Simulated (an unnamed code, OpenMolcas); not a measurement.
**C2H7AlO (SMILES [CH3][Al]([CH3])[OH]): the vertical ionisation energy from total energies**

C2H7AlO: 11 atoms, total charge 0, spin state singlet. SMILES: `[CH3][Al]([CH3])[OH]`. The coordinates come from a PBE0-D4/def2-TZVP relaxation.

Both states at this one shape; open shells run unrestricted unless said. 1 Eh = 27.2114 eV.

| level | program | singlet C2H7AlO (Eh) | doublet C2H7AlO+ (Eh) | HOMO of the first (eV) |
| --- | --- | --- | --- | --- |
| M06-L/cc-pVDZ | OpenMolcas | -398.120839 | -397.773123 | -6.39 |
| wB97X/cc-pVDZ | unnamed code | -398.097866 | -397.734129 | -9.91 |

Task: Work out the vertical ionisation energy at each level.

Result: 
1. M06-L/cc-pVDZ: -397.773123 − (-398.120839) = 0.347716 Eh = 9.46 eV; −ε(HOMO) = 6.39 eV.
2. wB97X/cc-pVDZ: -397.734129 − (-398.097866) = 0.363737 Eh = 9.90 eV; −ε(HOMO) = 9.91 eV.

No measured value is set beside it here; the levels span 9.46 to 9.90 eV. In semi-local functionals −ε(HOMO) lies far under the ionisation energy, a result of self-interaction.

Wall times with 11 atoms in the input: unnamed code (2 runs), 31 to 83 s each. They ran on one thread of various AMD EPYC and Arm Neoverse processors. Each time covers all that its run computed. The hosts were shared, and the unnamed code was a development build.
